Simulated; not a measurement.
The gradient vanishes at this geometry of [GaH2F2]−.

```xyz
5

Ga     0.0867     0.0867     0.0082
H      1.7200    -0.0568     0.0787
H     -0.0568     1.7200     0.0787
F     -1.7719     0.0220    -0.0828
F      0.0220    -1.7719    -0.0828
```
Charge -1, spin multiplicity 1.

**Question.** Minimum or saddle, according to frozen-core MP2/def2-TZVPD, restricted?

**Answer.** First-order saddle, 583i cm⁻¹. Vibrational wavenumbers (cm⁻¹): 583i, 296, 431, 534, 625, 718, 971, 1570, 1769. The lowest imaginary mode moves mainly H2, H3. Stepping along it and relaxing lowers the energy by 43.6 kcal/mol: the bonds are kept, in a shape that is tetrahedral (that point against this one: Ga–H 1.60 against 1.64 Å; sorted bond angles differing by up to 65°), and the point group is then C2v (minimum).
